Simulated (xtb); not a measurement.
In11Sb11H28 rod of 4 cages (charge 0, multiplicity 1), GFN2-xTB (xtb). The run did not converge; its last values are not results.

```
xtb start.xyz --ohess tight --gfn 2 --chrg 0 --uhf 0 --iterations 400

# start.xyz
50

In     0.810700    -2.429300    -0.807900
Sb    -0.809300    -4.049300     0.812100
Sb    -0.809300    -0.809300    -2.427900
Sb     2.430700    -0.809300     0.812100
In    -2.429300    -5.669300    -0.807900
In    -2.429300    -2.429300    -4.047900
In    -2.429300    -2.429300     2.432100
In    -2.429300     0.810700    -0.807900
In     0.810700     0.810700    -4.047900
In     0.810700     0.810700     2.432100
In     4.050700     0.810700    -0.807900
Sb    -4.049300    -4.049300    -2.427900
Sb    -4.049300    -0.809300     0.812100
Sb    -0.809300    -0.809300     4.052100
Sb    -0.809300     2.430700     0.812100
Sb     2.430700     2.430700    -2.427900
In    -5.669300    -2.429300    -0.807900
In     0.810700     4.050700    -0.807900
Sb     2.430700     2.430700     4.052100
Sb     5.670700     2.430700     0.812100
In     4.050700     4.050700     2.432100
Sb     2.430700     5.670700     0.812100
H      1.832600    -3.451200    -1.829800
H      0.195300    -5.053900     1.816700
H      3.435300    -1.813900     1.816700
H     -1.407400    -6.691200    -1.829800
H     -3.451200    -6.691200     0.214000
H     -1.407400    -3.451200    -5.069800
H     -3.451200    -1.407400    -5.069800
H     -3.451200    -3.451200     3.454000
H     -3.451200     1.832600    -1.829800
H      1.832600    -0.211200    -5.069800
H     -0.211200     1.832600    -5.069800
H      5.072600    -0.211200    -1.829800
H     -5.053900    -5.053900    -3.432500
H     -5.053900     0.195300     1.816700
H     -1.813900     0.195300     5.056700
H      0.195300    -1.813900     5.056700
H     -1.813900     3.435300     1.816700
H      3.435300     3.435300    -3.432500
H     -6.691200    -1.407400    -1.829800
H     -6.691200    -3.451200     0.214000
H     -0.211200     5.072600    -1.829800
H      1.426100     3.435300     5.056700
H      3.435300     1.426100     5.056700
H      6.675300     1.426100     1.816700
H      6.675300     3.435300    -0.192500
H      5.072600     5.072600     3.454000
H      1.426100     6.675300     1.816700
H      3.435300     6.675300    -0.192500
```

The last lines of the output:

```
  Final Singlepoint
```
